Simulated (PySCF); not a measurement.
A PySCF script (with the pyscf-properties extension) for the NMR shieldings of SMILES F[C@@H]1CCC[C@H](F)[Si@@H]1Br, C5H9BrF2Si, on a GFN2-xTB geometry:

```python
import basis_set_exchange as bse
import numpy as np
from pyscf import gto, dft
from pyscf.prop import nmr

atoms = """
F     1.858361    2.209582   -0.237893
C     0.973492    1.181890   -0.531332
C    -0.380837    1.477495    0.108568
C    -1.414267    0.400983   -0.223190
C    -1.121328   -0.955679    0.417558
C     0.124943   -1.607590   -0.176449
F     0.319448   -2.851808    0.406334
Si    1.664806   -0.496633    0.083328
Br    2.077940   -0.347529    2.247259
H     0.877378    1.193898   -1.624532
H    -0.735297    2.447334   -0.249643
H    -0.257135    1.555502    1.192191
H    -2.388681    0.742410    0.130720
H    -1.481091    0.283269   -1.308938
H    -0.986130   -0.838062    1.496263
H    -1.973560   -1.623163    0.266254
H    -0.037671   -1.815256   -1.241788
H     2.870868   -0.950325   -0.586363
"""
names = dict.fromkeys(["F", "C", "Si", "Br", "H"], "pcSseg-1")
basis = {el: gto.basis.parse(bse.get_basis(n, elements=[el], fmt="nwchem")) for el, n in names.items()}
mol = gto.M(atom=atoms, basis=basis, charge=0, verbose=0)
mf = dft.RKS(mol, xc="PBE0")
mf.grids.level = 2
mf.grids.alignment = dft.numint.BLKSIZE   # the property module wants whole blocks of grid points
mf.conv_tol = 1e-9
mf.kernel()

calc = nmr.RKS(mf)   # GIAO
C = mf.mo_coeff
Co = C[:, mf.mo_occ > 0]
resp = mf.gen_response(singlet=True, hermi=2)
def vind(x):   # induced exchange potential for any number of trial vectors
    d = np.einsum("pi,xij,qj->xpq", C, 2 * x.reshape(-1, C.shape[1], Co.shape[1]), Co, optimize=True)
    return np.einsum("xpq,pi,qj->xij", resp(d - d.transpose(0, 2, 1)), C, Co, optimize=True).ravel()
mo1, _ = nmr.rhf.solve_mo1(calc, with_cphf=vind)
sigma = calc.kernel(mo1)
for i, s in enumerate(sigma):   # ppm
    w = np.linalg.eigvalsh((s + s.T) / 2)
    print("%2d %-2s iso %8.1f  s11 %8.1f  s22 %8.1f  s33 %8.1f" % (i, mol.atom_pure_symbol(i), w.mean(), *w))
```

Problem. What does it print?

Solution. 
```
 0 F  iso    416.0  s11    376.7  s22    398.5  s33    472.8
 1 C  iso     95.9  s11     55.5  s22     74.9  s33    157.3
 2 C  iso    153.4  s11    138.1  s22    150.1  s33    172.0
 3 C  iso    165.3  s11    156.2  s22    168.3  s33    171.5
 4 C  iso    153.4  s11    138.1  s22    150.1  s33    172.0
 5 C  iso     95.9  s11     55.5  s22     74.9  s33    157.3
 6 F  iso    416.0  s11    376.7  s22    398.4  s33    472.9
 7 Si iso    347.6  s11    294.8  s22    341.9  s33    406.0
 8 Br iso   2819.4  s11   2742.7  s22   2805.7  s33   2909.7
 9 H  iso     27.1  s11     23.5  s22     28.8  s33     28.9
10 H  iso     29.5  s11     24.4  s22     27.7  s33     36.3
11 H  iso     29.6  s11     26.1  s22     30.3  s33     32.3
12 H  iso     29.8  s11     24.0  s22     27.9  s33     37.6
13 H  iso     30.9  s11     26.5  s22     29.0  s33     37.2
14 H  iso     29.6  s11     26.1  s22     30.3  s33     32.3
15 H  iso     29.5  s11     24.4  s22     27.7  s33     36.2
16 H  iso     27.1  s11     23.5  s22     28.8  s33     28.9
17 H  iso     26.1  s11     21.5  s22     23.5  s33     33.2
```

These numbers come from an equivalent density-fitted implementation of the same equations, which agrees with the script to about 0.01 ppm for H and up to a few tenths of a ppm for heavy atoms, so last digits may differ.

Relativistic effects, spin–orbit coupling among them, are left out; they matter for Br and for the light atoms bonded to it.

Size and cost of the density-fitted run: 229 basis functions, 120 s wall time on 1 thread of an Arm Neoverse N1, shared host; peak memory 1 GiB.
